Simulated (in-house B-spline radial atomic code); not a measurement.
Configurations of Fr VI (Fr5+), with energies counted from [Xe] 4f14 5d10 6s2 (6p1/2)2. Method: Dirac-Hartree-Fock, average of each configuration as written, Fermi nucleus of rms radius 5.6951 fm. Calculated with a B-spline radial code for spherical atoms. Energies include first-order Breit, QED and recoil terms.

Occupations are held fixed; configurations that lie above the ionisation limit could autoionise.

| configuration | E - E(ref) (eV) | highest orbital | its <r> (bohr) |
| --- | --- | --- | --- |
| [Xe] 4f14 5d10 6s2 (6p3/2)2 | 12.117 | 6p3/2 | 2.014 |
| [Xe] 4f14 5d10 6s2 (6p3/2)1 10s1 | 62.35 | 10s1/2 | 11 |
| [Xe] 4f14 (5d3/2)3 (5d5/2)6 6s2 (6p1/2)1 (6p3/2)1 (9f7/2)1 | 119.45 | 9f7/2 | 13.05 |
| [Xe] (4f5/2)6 (4f7/2)7 5d10 6s2 (6p1/2)1 (6p3/2)1 7s1 | 280.52 | 7s1/2 | 3.213 |
| [Xe] (4f5/2)5 (4f7/2)8 5d10 6s2 (6p3/2)2 9s1 | 319 | 9s1/2 | 7.832 |

Q: Order these further configurations by energy, lowest first.
A. [Xe] 4f14 5d10 (5g9/2)1 6s2 (6p1/2)1
B. [Kr] (4d3/2)3 (4d5/2)6 4f14 5s2 5p6 5d10 6s2 (6p1/2)1 (6p3/2)1 (10g7/2)1
C. [Kr] (4d3/2)4 (4d5/2)5 4f14 5s2 5p6 5d10 (5f5/2)1 6s2 (6p3/2)2
D. [Xe] 4f14 5d10 6s1 (6p1/2)1 (6p3/2)1 (8g7/2)1
E. [Xe] 4f14 (5d3/2)3 (5d5/2)6 6s2 (6p1/2)1 (6p3/2)1 (8f7/2)1

A: A (46.959 eV), D (80.001 eV), E (116.53 eV), C (602.36 eV), B (666.98 eV).

Q: How far above the reference does [Kr] (4d3/2)3 (4d5/2)6 4f14 5s2 5p6 5d10 6s2 (6p1/2)2 (9d5/2)1 lie?

A: 654.06 eV; its least bound orbital is 9d5/2 with <r> = 10.27 bohr.

Timing: 12 timed runs behind this took 2.3 to 5.9 s of wall time each (median 2.8 s), on one thread (processor not recorded).
